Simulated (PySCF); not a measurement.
Spin states of AtO

Unrestricted PBE0; PySCF, scalar-relativistic core potentials, basis sets At def2-SVPD with ECP60, O def2-SVPD. Outer shells of the fragments: At 5d10 6s2 6p5; O 2s2 2p4.

Followed along the bond (rough minima from three points):

```csv
2Ms+1,unpaired,⟨S²⟩ at the start,R at minimum (Å),Te (eV)
2,π ↑,0.76,2.03,0.00
4,"σ ↑, π ↑↑",3.77,none in the scan,≤ 1.37
```

Solutions found at the starting distance of 2.025 Å, counted from the lowest of them; the search is not exhaustive and high or unbound solutions are not listed, so other states can lie among these:

```csv
2Ms+1,unpaired,term,E (eV),⟨S²⟩,⟨Lz²⟩,μ (D)
2,π ↑,²Π,0.00,0.76,1.01,-2.83
4,"σ ↑, π ↑↑",⁴Σ⁻,1.75,3.77,0.00,-1.55
2,"σ ↓, π ↑↑",mixed,2.32,1.77,0.00,-1.52
2,"σ ↑, π ↑↓",mixed,2.40,1.76,2.02,-1.73
2,σ ↑,mixed,3.05,1.39,2.01,-1.79
4,"σ ↑, π ↑↑",mixed,3.55,3.76,2.01,-1.71
```

A term symbol is given only where ⟨S²⟩ and ⟨Lz²⟩ are close to those of a pure state; real π, δ and φ orbitals otherwise mix terms. A positive dipole means At(−)O(+).

These are scalar-relativistic numbers at best; spin–orbit coupling would shift them, the dissociation energy most. Counting both spins, an empty level lies below a filled one in some of these solutions, because spin and occupation are held.

Time and hardware: the PySCF run behind this (2 atoms in its input) took 12 s of wall time on one thread of AMD EPYC 7R43 (Zen 3). The host was shared with other jobs, which can slow a run.
